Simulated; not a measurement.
# Molecular dynamics of F2H4N2Si

input.yaml

```yaml
crystal:
  periodic: [false, false, false]
  atoms:
    - { symbol: Si, position_ang: [0.034039, 0.056914, -0.117738] }
    - { symbol: F, position_ang: [0.020043, -0.248943, 1.490244] }
    - { symbol: "N", position_ang: [1.691241, 0.132545, -0.537] }
    - { symbol: H, position_ang: [2.379437, -0.439295, -0.043007] }
    - { symbol: H, position_ang: [1.977794, 0.333035, -1.496957] }
    - { symbol: "N", position_ang: [-0.761537, 1.477169, -0.644871] }
    - { symbol: H, position_ang: [-1.774385, 1.485126, -0.781427] }
    - { symbol: H, position_ang: [-0.400618, 2.400093, -0.396286] }
    - { symbol: F, position_ang: [-0.837814, -1.173144, -0.755157] }
basis:
  gaussian: { orbitals: def2-SVP }
hamiltonian:
  xc: blyp
  dispersion: d4
md:
  timestep: 0.25
  n_steps: 250
  ensemble: nvt_nose_hoover
  temperature: 300.0
  initial_velocities: maxwell_boltzmann
  seed: 912198
  nose_hoover: { tau: 50.0, chain_length: 1 }
```

Launched with:

```bash
$ dft run input.yaml --threads 2 --pin off --max-ram 3072MiB --backend cpu --events-out ev --progress --plain --runs-dir out
```

It starts from a relaxed structure.

Output, in part (one step line in 5, the closing report, with atoms numbered from 0):

```
md step     0: t =     0.00 fs  T =   300.0 K  F+E_penalty+E_count = -16351.32988394 eV  E_kin = 0.271446 eV  conserved = -16351.05843794 eV  (26 SCF iters)
md step     5: t =     1.25 fs  T =   285.2 K  F+E_penalty+E_count = -16351.31645243 eV  E_kin = 0.258070 eV  conserved = -16351.05838428 eV  (29 SCF iters)
md step    10: t =     2.50 fs  T =   260.2 K  F+E_penalty+E_count = -16351.29375080 eV  E_kin = 0.235436 eV  conserved = -16351.05833327 eV  (29 SCF iters)
md step    15: t =     3.75 fs  T =   243.0 K  F+E_penalty+E_count = -16351.27822814 eV  E_kin = 0.219913 eV  conserved = -16351.05838693 eV  (29 SCF iters)
md step    20: t =     5.00 fs  T =   216.9 K  F+E_penalty+E_count = -16351.25450316 eV  E_kin = 0.196281 eV  conserved = -16351.05839241 eV  (30 SCF iters)
md step    25: t =     6.25 fs  T =   180.2 K  F+E_penalty+E_count = -16351.22101284 eV  E_kin = 0.163010 eV  conserved = -16351.05831951 eV  (29 SCF iters)
md step    30: t =     7.50 fs  T =   159.0 K  F+E_penalty+E_count = -16351.20161676 eV  E_kin = 0.143829 eV  conserved = -16351.05830329 eV  (30 SCF iters)
md step    35: t =     8.75 fs  T =   159.4 K  F+E_penalty+E_count = -16351.20177823 eV  E_kin = 0.144197 eV  conserved = -16351.05836864 eV  (30 SCF iters)
md step    40: t =    10.00 fs  T =   158.2 K  F+E_penalty+E_count = -16351.20035470 eV  E_kin = 0.143120 eV  conserved = -16351.05838099 eV  (30 SCF iters)
md step    45: t =    11.25 fs  T =   151.4 K  F+E_penalty+E_count = -16351.19375347 eV  E_kin = 0.137014 eV  conserved = -16351.05831489 eV  (28 SCF iters)
md step    50: t =    12.50 fs  T =   161.1 K  F+E_penalty+E_count = -16351.20198317 eV  E_kin = 0.145739 eV  conserved = -16351.05833646 eV  (28 SCF iters)
md step    55: t =    13.75 fs  T =   179.6 K  F+E_penalty+E_count = -16351.21811361 eV  E_kin = 0.162461 eV  conserved = -16351.05840491 eV  (30 SCF iters)
md step    60: t =    15.00 fs  T =   182.6 K  F+E_penalty+E_count = -16351.22003901 eV  E_kin = 0.165205 eV  conserved = -16351.05837469 eV  (30 SCF iters)
md step    65: t =    16.25 fs  T =   179.4 K  F+E_penalty+E_count = -16351.21625708 eV  E_kin = 0.162334 eV  conserved = -16351.05832289 eV  (30 SCF iters)
md step    70: t =    17.50 fs  T =   188.2 K  F+E_penalty+E_count = -16351.22324600 eV  E_kin = 0.170242 eV  conserved = -16351.05835790 eV  (29 SCF iters)
md step    75: t =    18.75 fs  T =   195.9 K  F+E_penalty+E_count = -16351.22923666 eV  E_kin = 0.177266 eV  conserved = -16351.05841389 eV  (29 SCF iters)
md step    80: t =    20.00 fs  T =   182.8 K  F+E_penalty+E_count = -16351.21622018 eV  E_kin = 0.165443 eV  conserved = -16351.05837282 eV  (30 SCF iters)
md step    85: t =    21.25 fs  T =   162.9 K  F+E_penalty+E_count = -16351.19705094 eV  E_kin = 0.147437 eV  conserved = -16351.05832542 eV  (30 SCF iters)
md step    90: t =    22.50 fs  T =   152.0 K  F+E_penalty+E_count = -16351.18608426 eV  E_kin = 0.137512 eV  conserved = -16351.05838210 eV  (29 SCF iters)
md step    95: t =    23.75 fs  T =   131.4 K  F+E_penalty+E_count = -16351.16641743 eV  E_kin = 0.118911 eV  conserved = -16351.05839801 eV  (29 SCF iters)
md step   100: t =    25.00 fs  T =    95.9 K  F+E_penalty+E_count = -16351.13323325 eV  E_kin = 0.086731 eV  conserved = -16351.05832581 eV  (30 SCF iters)
md step   105: t =    26.25 fs  T =    71.5 K  F+E_penalty+E_count = -16351.11040594 eV  E_kin = 0.064661 eV  conserved = -16351.05829940 eV  (21 SCF iters)
md step   110: t =    27.50 fs  T =    68.6 K  F+E_penalty+E_count = -16351.10720159 eV  E_kin = 0.062077 eV  conserved = -16351.05835572 eV  (30 SCF iters)
md step   115: t =    28.75 fs  T =    67.6 K  F+E_penalty+E_count = -16351.10556607 eV  E_kin = 0.061158 eV  conserved = -16351.05837336 eV  (30 SCF iters)
md step   120: t =    30.00 fs  T =    62.9 K  F+E_penalty+E_count = -16351.10050089 eV  E_kin = 0.056908 eV  conserved = -16351.05830665 eV  (22 SCF iters)
md step   125: t =    31.25 fs  T =    77.1 K  F+E_penalty+E_count = -16351.11255788 eV  E_kin = 0.069802 eV  conserved = -16351.05831575 eV  (21 SCF iters)
md step   130: t =    32.50 fs  T =   106.7 K  F+E_penalty+E_count = -16351.13814293 eV  E_kin = 0.096529 eV  conserved = -16351.05839876 eV  (30 SCF iters)
md step   135: t =    33.75 fs  T =   122.0 K  F+E_penalty+E_count = -16351.15037276 eV  E_kin = 0.110401 eV  conserved = -16351.05838412 eV  (30 SCF iters)
md step   140: t =    35.00 fs  T =   126.2 K  F+E_penalty+E_count = -16351.15229218 eV  E_kin = 0.114204 eV  conserved = -16351.05832311 eV  (22 SCF iters)
md step   145: t =    36.25 fs  T =   140.7 K  F+E_penalty+E_count = -16351.16334774 eV  E_kin = 0.127271 eV  conserved = -16351.05834362 eV  (29 SCF iters)
md step   150: t =    37.50 fs  T =   158.0 K  F+E_penalty+E_count = -16351.17673560 eV  E_kin = 0.142994 eV  conserved = -16351.05840344 eV  (29 SCF iters)
md step   155: t =    38.75 fs  T =   156.8 K  F+E_penalty+E_count = -16351.17297191 eV  E_kin = 0.141885 eV  conserved = -16351.05837260 eV  (30 SCF iters)
md step   160: t =    40.00 fs  T =   147.8 K  F+E_penalty+E_count = -16351.16213931 eV  E_kin = 0.133703 eV  conserved = -16351.05830413 eV  (29 SCF iters)
md step   165: t =    41.25 fs  T =   154.0 K  F+E_penalty+E_count = -16351.16516100 eV  E_kin = 0.139309 eV  conserved = -16351.05835539 eV  (28 SCF iters)
md step   170: t =    42.50 fs  T =   158.3 K  F+E_penalty+E_count = -16351.16625065 eV  E_kin = 0.143211 eV  conserved = -16351.05840323 eV  (29 SCF iters)
md step   175: t =    43.75 fs  T =   143.1 K  F+E_penalty+E_count = -16351.14965885 eV  E_kin = 0.129519 eV  conserved = -16351.05833941 eV  (29 SCF iters)
md step   180: t =    45.00 fs  T =   129.9 K  F+E_penalty+E_count = -16351.13504118 eV  E_kin = 0.117549 eV  conserved = -16351.05829908 eV  (27 SCF iters)
md step   185: t =    46.25 fs  T =   134.0 K  F+E_penalty+E_count = -16351.13614357 eV  E_kin = 0.121209 eV  conserved = -16351.05834941 eV  (29 SCF iters)
md step   190: t =    47.50 fs  T =   137.8 K  F+E_penalty+E_count = -16351.13679430 eV  E_kin = 0.124642 eV  conserved = -16351.05837869 eV  (30 SCF iters)
md step   195: t =    48.75 fs  T =   131.3 K  F+E_penalty+E_count = -16351.12804646 eV  E_kin = 0.118815 eV  conserved = -16351.05830746 eV  (29 SCF iters)
md step   200: t =    50.00 fs  T =   139.0 K  F+E_penalty+E_count = -16351.13208240 eV  E_kin = 0.125765 eV  conserved = -16351.05829179 eV  (30 SCF iters)
md step   205: t =    51.25 fs  T =   165.8 K  F+E_penalty+E_count = -16351.15297809 eV  E_kin = 0.149977 eV  conserved = -16351.05838051 eV  (31 SCF iters)
md step   210: t =    52.50 fs  T =   180.9 K  F+E_penalty+E_count = -16351.16270898 eV  E_kin = 0.163723 eV  conserved = -16351.05837526 eV  (30 SCF iters)
md step   215: t =    53.75 fs  T =   183.3 K  F+E_penalty+E_count = -16351.16049591 eV  E_kin = 0.165826 eV  conserved = -16351.05831351 eV  (30 SCF iters)
md step   220: t =    55.00 fs  T =   193.2 K  F+E_penalty+E_count = -16351.16505448 eV  E_kin = 0.174820 eV  conserved = -16351.05833743 eV  (28 SCF iters)
md step   225: t =    56.25 fs  T =   202.1 K  F+E_penalty+E_count = -16351.16835565 eV  E_kin = 0.182872 eV  conserved = -16351.05839821 eV  (28 SCF iters)
md step   230: t =    57.50 fs  T =   187.7 K  F+E_penalty+E_count = -16351.15046983 eV  E_kin = 0.169864 eV  conserved = -16351.05835938 eV  (28 SCF iters)
md step   235: t =    58.75 fs  T =   164.1 K  F+E_penalty+E_count = -16351.12465651 eV  E_kin = 0.148515 eV  conserved = -16351.05827176 eV  (29 SCF iters)
md step   240: t =    60.00 fs  T =   161.4 K  F+E_penalty+E_count = -16351.11813834 eV  E_kin = 0.146054 eV  conserved = -16351.05831959 eV  (28 SCF iters)
md step   245: t =    61.25 fs  T =   164.6 K  F+E_penalty+E_count = -16351.11680007 eV  E_kin = 0.148933 eV  conserved = -16351.05836731 eV  (28 SCF iters)
md step   250: t =    62.50 fs  T =   156.4 K  F+E_penalty+E_count = -16351.10503057 eV  E_kin = 0.141502 eV  conserved = -16351.05829587 eV  (28 SCF iters)
Total energy: -16351.10534044 eV, -600.8920380839 hartree
Atom 0 at     0.069936     0.028036    -0.135549 Å, force    -2.136017     1.548447    -0.180391 eV/Å
Atom 1 at    -0.029265    -0.136903     1.483860 Å, force     0.130248    -0.336243     0.147972 eV/Å
Atom 2 at     1.694235     0.045883    -0.570382 Å, force     1.131369     0.352526    -0.787055 eV/Å
Atom 3 at     2.302446    -0.757948    -0.449680 Å, force     0.097585    -0.372703     0.263798 eV/Å
Atom 4 at     2.127884     0.662752    -1.277004 Å, force    -0.592302    -0.096819     0.312594 eV/Å
Atom 5 at    -0.803653     1.527202    -0.536902 Å, force     0.572304    -1.464656    -0.598807 eV/Å
Atom 6 at    -1.638658     1.530476    -1.150791 Å, force     0.525779    -0.099171     0.432062 eV/Å
Atom 7 at    -0.821103     2.273068     0.146311 Å, force    -0.071441     0.317205     0.291174 eV/Å
Atom 8 at    -0.801497    -1.211742    -0.776719 Å, force     0.342475     0.151413     0.118654 eV/Å
Dipole moment:     0.292140     0.287492    -0.307274 e Å
```

All steps were run. The conserved energy stayed within 0.019 meV per atom of its start (net change 0.016 meV per atom), so the integration is sound. The mean temperature of the second half is 49 % below the set value. A run of 0.062 ps of so small a system gives no equilibrium averages.

The same pairs are bonded in the first frame and the last. Pairs count as bonded within 1.25 times the sum of covalent radii (0.12 Å more for H–H).

Last frame:

```xyz
9
Properties=species:S:1:pos:R:3
Si 0.070 0.028 -0.136
F -0.029 -0.137 1.484
N 1.694 0.046 -0.570
H 2.302 -0.758 -0.450
H 2.128 0.663 -1.277
N -0.804 1.527 -0.537
H -1.639 1.530 -1.151
H -0.821 2.273 0.146
F -0.801 -1.212 -0.777
```

Run time: 6 min on 2 threads of Arm Neoverse V1, with other jobs on the host, peak memory 0.13 GiB.
